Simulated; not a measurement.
Ionisation ladder of rhenium, from Re22+ to Re43+. Each ion is in the ground configuration listed by NIST, and IE = E(next ion) - E(this ion). Method: Dirac Kohn-Sham, exchange-only PBE, spin-unpolarised, spherical densities, finite nucleus; open shells fill j = l - 1/2 first; Fermi nuclear charge, rms radius 5.3698 fm; computed with a radial shooting solver on a logarithmic mesh with Libxc functionals.

| species | configuration | E (hartree) | IE, Delta-SCF (eV) | -e(HOMO) (eV) | HOMO | <r> HOMO (bohr) | IE, NIST (eV) | kind | error (eV) |
|---|---|---|---|---|---|---|---|---|---|
| Re22+ | [Kr] 4d10 4f7 | -16512.3012 | 637.97 | 615.14 | 4f7/2 | 0.471 | 670 | theory | -32.0 |
| Re23+ | [Kr] 4d10 4f6 | -16488.8564 | 688.30 | 664.74 | 4f5/2 | 0.459 | 720 | theory | -31.7 |
| Re24+ | [Kr] 4d10 4f5 | -16463.5619 | 736.19 | 712.05 | 4f5/2 | 0.452 | 760 | theory | -23.8 |
| Re25+ | [Kr] 4d10 4f4 | -16436.5073 | 785.24 | 760.53 | 4f5/2 | 0.445 | 810 | theory | -24.8 |
| Re26+ | [Kr] 4d10 4f3 | -16407.6502 | 835.42 | 810.15 | 4f5/2 | 0.438 | 860 | theory | -24.6 |
| Re27+ | [Kr] 4d10 4f2 | -16376.9489 | 886.72 | 860.89 | 4f5/2 | 0.431 | 910 | theory | -23.3 |
| Re28+ | [Kr] 4d10 4f1 | -16344.3624 | 939.12 | 912.74 | 4f5/2 | 0.425 | 953 | theory | -13.9 |
| Re29+ | [Kr] 4d10 | -16309.8505 | 1192.8 | 1167.4 | 4d5/2 | 0.442 | 1194 | theory | -1.2 |
| Re30+ | [Kr] 4d9 | -16266.0170 | 1243.9 | 1218.2 | 4d5/2 | 0.438 | 1242 | theory | +1.9 |
| Re31+ | [Kr] 4d8 | -16220.3036 | 1295.7 | 1269.7 | 4d5/2 | 0.435 | 1294 | theory | +1.7 |
| Re32+ | [Kr] 4d7 | -16172.6881 | 1348.0 | 1321.8 | 4d5/2 | 0.431 | 1349 | theory | -1.0 |
| Re33+ | [Kr] 4d6 | -16123.1483 | 1401.0 | 1374.4 | 4d5/2 | 0.428 | 1402 | theory | -1.0 |
| Re34+ | [Kr] 4d5 | -16071.6628 | 1454.5 | 1427.7 | 4d5/2 | 0.424 | 1454 | theory | +0.5 |
| Re35+ | [Kr] 4d4 | -16018.2099 | 1529.3 | 1501.7 | 4d3/2 | 0.415 | 1530 | theory | -0.7 |
| Re36+ | [Kr] 4d3 | -15962.0108 | 1584.7 | 1556.9 | 4d3/2 | 0.411 | 1583 | theory | +1.7 |
| Re37+ | [Kr] 4d2 | -15903.7740 | 1640.7 | 1612.6 | 4d3/2 | 0.408 | 1641 | theory | -0.3 |
| Re38+ | [Kr] 4d1 | -15843.4789 | 1697.3 | 1668.9 | 4d3/2 | 0.405 | 1696 | theory | +1.3 |
| Re39+ | [Kr] | -15781.1054 | 1913.5 | 1885.8 | 4p3/2 | 0.414 | 1912 | theory | +1.5 |
| Re40+ | [Ar] 3d10 4s2 4p5 | -15710.7844 | 1969.3 | 1941.3 | 4p3/2 | 0.411 | 1966 | theory | +3.3 |
| Re41+ | [Ar] 3d10 4s2 4p4 | -15638.4156 | 2025.3 | 1997.2 | 4p3/2 | 0.409 | 2025 | theory | +0.3 |
| Re42+ | [Ar] 3d10 4s2 4p3 | -15563.9890 | 2081.5 | 2053.3 | 4p3/2 | 0.407 | 2080 | theory | +1.5 |
| Re43+ | [Ar] 3d10 4s2 4p2 | -15487.4962 | 2246.5 | 2216.7 | 4p1/2 | 0.384 | 2240 | theory | +6.5 |

Reference values: NIST Atomic Spectra Database (exp. = measured, semi-emp. = semi-empirical, theory = theoretical value adopted there). The ionisation energy per charge of the ion left behind rises most, in proportion, at Re29+ ([Kr] 4d10), from 32.383 to 39.759 eV. Spin polarisation and multiplet splitting are left out, so open shells lie too high by an amount that depends on their filling.

Beside tabulated values, note that spin-unpolarised runs miss the spin-polarisation part of the exchange energy of open shells.

Time and hardware: 23 timed runs behind this needed 0.07 to 0.1 s of wall time each (median 0.08 s), on one thread (processor not recorded).
